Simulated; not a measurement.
FH$_{5}$SiSn (`F[SiH2][SnH3]`). The species carries charge 0 and has multiplicity 1. Sn takes the def2 core potential.

Cartesian coordinates in Å:
```
F 1.5526 1.2994 1.2300
Si 0.9349 -0.1462 0.8976
Sn -0.9112 0.1075 -0.8687
H 2.0426 -1.0085 0.4106
H 0.4054 -0.7124 2.1652
H -2.1697 1.1059 -0.2952
H -0.2894 0.7822 -2.3065
H -1.5653 -1.4279 -1.2330
```

Q: List the harmonic frequencies (cm⁻¹, unscaled) at PBE0-D4/def2-TZVP. (An estimate is asked.)

A: the program gave: 61, 139, 299, 311, 397, 525, 665, 728, 729, 733, 849, 882, 944, 1937, 1946, 1948, 2217, 2229.

Q: Is this a minimum?

A: Yes, all 18 modes are real.

Q: Give the ideal-gas thermochemistry at 298.15 K and 1 bar (rigid rotor, harmonic oscillator; point group Cs, symmetry number 1).

A: Zero-point energy 104.9 kJ/mol; H(298) − E = 123.8 kJ/mol; entropy 339.3 J/(mol·K), of which translation 173.0, rotation 111.1, vibration 55.2; G(298) − E = 22.7 kJ/mol. Modes under 100 cm⁻¹ are hindered rotations or soft bends, so the harmonic entropy is rough.

Q: And at 400, 500, 600, 800 and 1000 K?

A: 
```tsv
T (K)	H − E (kJ/mol)	S (J/mol/K)	G − E (kJ/mol)
400	134.3	369.4	-13.5
500	146.0	395.4	-51.7
600	158.7	418.6	-92.5
800	186.5	458.5	-180.3
1000	216.7	492.2	-275.4
```

Wall-clock times of runs on this molecule (8 atoms): PBE0-D4/def2-TZVP relaxation, 23 s; PBE0-D4/def2-TZVP vibrational analysis, 1.8 min. They ran on 2 threads of Arm Neoverse V1. The hosts were shared, so the times are rough. The program was a development build.
